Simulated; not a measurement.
Reaction (hydrogenolysis of the In–N bond): `CC(C)[NH][InH][Cl]` + H₂ → `[Cl][InH2]` + `CC(C)N`

Gas-phase electronic energies from the program, PBE0-D4/def2-TZVP geometries. CCSD(T)/CBS is the MP2 limit (def2-TZVPP, def2-QZVPP) plus CCSD(T) − MP2 in def2-TZVPP, frozen cores. This one scheme is used for every species. DFT in def2-TZVPP. def2 core potentials past Kr. For In outer-core shells are correlated without core-valence functions, which leaves a few kJ/mol of doubt a bond. Each species was taken in one conformer, which may not be the lowest.

`CC(C)[NH][InH][Cl]`:

Cartesian coordinates in Å:
```
C 0.383 -0.584 -1.312
C 0.790 -0.025 0.037
C 1.114 1.459 -0.065
N -0.238 -0.279 1.023
In -2.088 -0.983 0.813
Cl -3.094 -0.815 2.925
H 0.181 -1.657 -1.253
H 1.172 -0.433 -2.051
H -0.517 -0.081 -1.683
H 1.711 -0.547 0.343
H 1.401 1.863 0.910
H 0.239 2.014 -0.415
H 1.940 1.638 -0.758
H -0.017 0.095 1.935
H -2.978 -1.665 -0.451
```

H₂:

Z-matrix (Å, degrees):
```
H
H 1 0.746
```

`[Cl][InH2]`:

Z-matrix (Å, degrees):
```
In
Cl 1 2.343
H 1 1.705 2 112.5
H 1 1.705 2 112.5 3 180.0
```

`CC(C)N`:

Z-matrix (Å, degrees):
```
C
C 1 1.517
H 1 1.094 2 111.2
H 1 1.093 2 110.1 3 119.6
H 1 1.092 2 111.0 3 -119.9
C 2 1.517 1 111.4 3 179.9
N 2 1.458 1 108.8 3 -60.1
H 2 1.104 1 107.8 3 61.7
H 6 1.094 2 111.2 1 -179.8
H 6 1.092 2 111.0 1 -59.9
H 6 1.093 2 110.1 1 60.5
H 7 1.013 2 110.6 1 60.0
H 7 1.013 2 110.6 1 178.4
```

```tsv
level	ΔE (kJ/mol)
PBE-D4	-1.6
PBE0-D4	-9.3
ωB97X-V	-7.4
MP2/def2-TZVPP	13.1
CCSD/def2-TZVPP	-6.8
HF/def2-QZVPP	-38.2
MP2/def2-QZVPP	17.2
HF/CBS(def2)	-38.1
```

(1) What does CCSD(T)/CBS give? (An estimate is asked.)

Largest T1 diagnostic among the species: 0.014.

Answers

(1) The program gave: +8.4 kJ/mol. The listed levels differ from it by -10.0, -17.7, -15.8, 4.7, -15.2, -46.6, 8.8, -46.5 kJ/mol.

In def2-TZVPP, CCSD(T) changes the Hartree–Fock value by +40.1 kJ/mol (the triples alone add +8.4 kJ/mol) and MP2 changes it by +51.7 kJ/mol. From PBE to PBE0 (25 % exact exchange), in def2-TZVPP and without D4, ΔE moves by −6.8 kJ/mol.

CCSD(T)/CBS has its own doubt, a few kJ/mol and more with outer-core shells, so smaller differences from it don't rank the levels.

Wall-clock times of runs on species here (2 to 15 atoms): PBE-D4/def2-TZVPP single point (4 runs), 0.1 to 7 s each on 2 to 4 threads, plus one NVIDIA H100 GPU for one of the runs; wB97X-V/def2-TZVPP single point (4 runs), 0.15 to 7 s each on 2 to 4 threads, plus one NVIDIA H100 GPU for one of the runs; PBE0-D4/def2-TZVP relaxation (4 runs), 0.15 to 61 s each on 2 to 4 threads, plus one NVIDIA H100 GPU for one of the runs; MP2/def2-QZVPP single point (2 runs), 12 to 19 s each on 2 to 4 threads, plus one NVIDIA H100 GPU for one of the runs. They ran on various AMD EPYC and Arm Neoverse processors (where recorded). Some hosts and some GPUs were shared, so the times are rough. The program was a development build.
